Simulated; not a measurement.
# Energy profile

The step: CH₆Si ([CH3][SiH3]) + SiH₃Cl ([SiH3][Cl]) → CH₆Si ([CH3][SiH3]) + SiH₃Cl ([SiH3][Cl]); bonds formed: Si1–C7, Cl2–Si6; bonds broken: Si1–Cl2, Si6–C7 (atoms numbered as in the saddle structure below).

```
atom    x (Å)    y (Å)    z (Å)
 Si1  -0.9498  -0.5430  -1.0196
 Cl2   0.9917  -1.9081  -0.2158
  H3  -0.6068  -1.0907  -2.3478
  H4  -1.8840   0.5859  -1.3452
  H5  -1.7319  -1.3794  -0.0911
 Si6   0.4748  -0.0781   1.4159
  C7   0.3757   0.9063  -0.3928
  H8   1.8633  -0.2845   1.8753
  H9  -0.5715  -1.0008   1.8927
 H10   0.0977   1.2326   2.0429
 H11   0.6222   0.7131  -1.4552
 H12   1.4328   0.9776  -0.0695
 H13  -0.1144   1.8691  -0.2899
```

Electronic energies by CCSD(T) at an estimated basis limit (MP2 extrapolated from triple and quadruple zeta, plus CCSD(T) − MP2 in triple zeta), on PBE0-D4/def2-TZVP structures; CH₉ClSi₂, singlet; no counterpoise correction. Program: an electronic-structure code. Basis: def2-TZVPP and def2-QZVPP. Cores are frozen in the correlated methods. Extrapolation: Hartree–Fock as exp(−7.88 √X), correlation as X^−2.97.

Problem. Give the profile in eV, counted from the separated reactants. (To be estimated.)

Solution. The calculation gives:
| point | eV |
| --- | --- |
| separated: SiH₃Cl (linked as [SiH3][Cl]; Si1, Cl2, H3, H4, H5; singlet) + CH₆Si (linked as [CH3][SiH3]; Si6, C7, H8, H9, H10, H11, H12, H13; singlet) | 0.000 |
| start structure | -0.094 |
| saddle | 2.645 |
| end structure | -0.094 |
| separated: CH₆Si (linked as [CH3][SiH3]; Si1, H3, H4, H5, C7, H11, H12, H13; singlet) + SiH₃Cl (linked as [SiH3][Cl]; Cl2, Si6, H8, H9, H10; singlet) | 0.000 |

No T1 diagnostic of these runs exceeds 0.011.

Ligand swaps between two centres remove the fluorinated layer in thermal atomic layer etching, and scramble precursors in the gas phase.

For scale, one of the runs: CCSD(T)/def2-TZVPP, 283 basis functions, launched by `dft run in.yaml --threads 8 --pin off --events-out ev --progress --plain --max-ram 19148MiB`. Time: 110 s of wall clock on 8 CPU threads of an Arm Neoverse V1; the host was shared. Peak host memory: 7.5 GiB.
